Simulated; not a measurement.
Results of a calculation; reference values are marked as such.
All-electron atom: Am4+ in [Xe] 4f14 5d10 5f5 6s1.75 6p6 7s0.25 (fractional occupations, a model configuration).

Code: a radial shooting solver on a logarithmic mesh with Libxc functionals. Model: Dirac Kohn-Sham, BLYP, spin-unpolarised, spherical densities, point nucleus; open shells are shared between the two j in proportion to 2j + 1.

Energy parts (hartree):
| part | energy |
|---|---|
| total | -30518.9010 |
| kinetic | 38180.3878 |
| electron-nucleus | -79364.7199 |
| Hartree | 11173.7399 |
| exchange-correlation | -508.3089 |

Orbitals (lengths in bohr, moments of r in powers of bohr; r(90%) holds 90 % of the orbital's charge):
orbital     occ.  eigenvalue (hartree)   <1/r>  r(90%)  small-component weight
1s1/2          2             -4608.103   130.7  0.0241                1.38e-01
2s1/2          2             -872.5239   33.25  0.0852                3.27e-02
2p1/2          2             -841.9620   33.10  0.0736                3.28e-02
2p3/2          4             -676.5894   23.65  0.0878                2.73e-02
3s1/2          2             -223.7451   12.04   0.207                1.13e-02
3p1/2          2             -209.9120   11.92   0.199                1.12e-02
3p3/2          4             -171.4813   9.416   0.226                9.60e-03
3d3/2          4             -149.9730   9.321   0.201                9.50e-03
3d5/2          6             -142.3278   8.834   0.209                9.10e-03
4s1/2          2             -59.29833   5.161   0.435                4.14e-03
4p1/2          2             -53.01915   5.043   0.437                4.03e-03
4p3/2          4             -42.83503   4.183   0.489                3.41e-03
4d3/2          4             -32.95979   4.007   0.495                3.20e-03
4d5/2          6             -31.10915   3.836   0.510                3.05e-03
4f5/2          6             -18.11095   3.581   0.512                2.71e-03
4f7/2          8             -17.61528   3.517   0.519                2.65e-03
5s1/2          2             -14.62647   2.315   0.883                1.38e-03
5p1/2          2             -12.12986   2.201   0.922                1.28e-03
5p3/2          4              -9.61409   1.879    1.03                1.06e-03
5d3/2          4              -5.97163   1.662    1.17                8.59e-04
5d5/2          6              -5.59440   1.596    1.21                8.11e-04
5f5/2    2.14286              -1.70076   1.121    1.83                4.28e-04
5f7/2    2.85714              -1.64947   1.096    1.87                4.12e-04
6s1/2       1.75              -3.41585  0.9960    1.90                3.55e-04
6p1/2          2              -2.65345  0.8951    2.11                2.93e-04
6p3/2          4              -2.19815  0.7672    2.40                2.28e-04
7s1/2       0.25              -1.20085  0.4420    4.06                8.71e-05

The highest occupied level is 7s1/2 at -32.677 eV. Summed over all electrons, <r^2> = 48.20 bohr^2, which gives a Langevin (diamagnetic) susceptibility term of -38.2 x 10^-6 cm^3/mol. The density falls to 0.001 e/bohr^3 at r = 3.53 bohr.

Cost: the run behind this needed 0.22 s (wall time) on one thread (processor not recorded).
